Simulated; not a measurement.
Values are calculated unless marked as measured or tabulated.
All-electron atom: Am80+ in [Ne] 3s2 3p3 (the NIST ground configuration).

Code: a radial shooting solver on a logarithmic mesh with Libxc functionals. Model: scalar-relativistic Kohn-Sham, PBE, spin-polarised, spherical densities, finite nucleus; open shells are filled with parallel spins first (spin-orbit coupling, left out, can overturn this in heavy ions); Fermi nuclear charge, rms radius 5.9048 fm.

Energy parts (eV):
part                       energy
total                  -591486.44
kinetic                 741518.73
electron-nucleus      -1371675.81
Hartree                  44811.41
exchange-correlation     -6140.76

Orbitals (lengths in bohr, moments of r in powers of bohr; r(max) is where P^2 peaks):
orbital  occ.  eigenvalue (eV)       <r^4>  <1/r>    r(max)      <r^2>
1s up       1        -133066.4   1.646e-07  130.0  0.007662  0.0002388
1s down     1        -133050.5   1.646e-07  130.0  0.007662  0.0002387
2s up       1        -31112.83  0.00002120  30.97   0.04574   0.003485
2s down     1        -31101.40  0.00002117  30.97   0.04575   0.003482
2p up       3        -26909.13  0.00001951  25.42   0.03934   0.003141
2p down     3        -26893.09  0.00001948  25.42   0.03936   0.003140
3s up       1        -12480.99   0.0005894  12.21    0.1252    0.01999
3s down     1        -12430.20   0.0005916  12.20    0.1251    0.02002
3p up       3        -11273.46   0.0006606  10.65    0.1268    0.02085
3p down     0        -11223.32   0.0006640  10.64    0.1268    0.02089
3d up       0        -10482.05   0.0004493  9.840    0.1017    0.01652
3d down     0        -10440.41   0.0004493  9.853    0.1014    0.01650
4s up       0        -6602.909    0.006653  6.371    0.2506    0.06952
4s down     0        -6583.025    0.006693  6.364    0.2509    0.06972
4p up       0        -6116.837    0.007688  5.751    0.2594    0.07427
4p down     0        -6097.564    0.007740  5.746    0.2597    0.07451
4f up       0        -5634.517    0.003953  5.249    0.1905    0.05164
4f down     0        -5601.979    0.004030  5.225    0.1916    0.05214

The highest occupied level is 3p up at -11273.5 eV. The density falls to 0.001 e/bohr^3 at r = 0.43 bohr.

The run behind this needed 0.17 s (wall time) on one thread (processor not recorded).
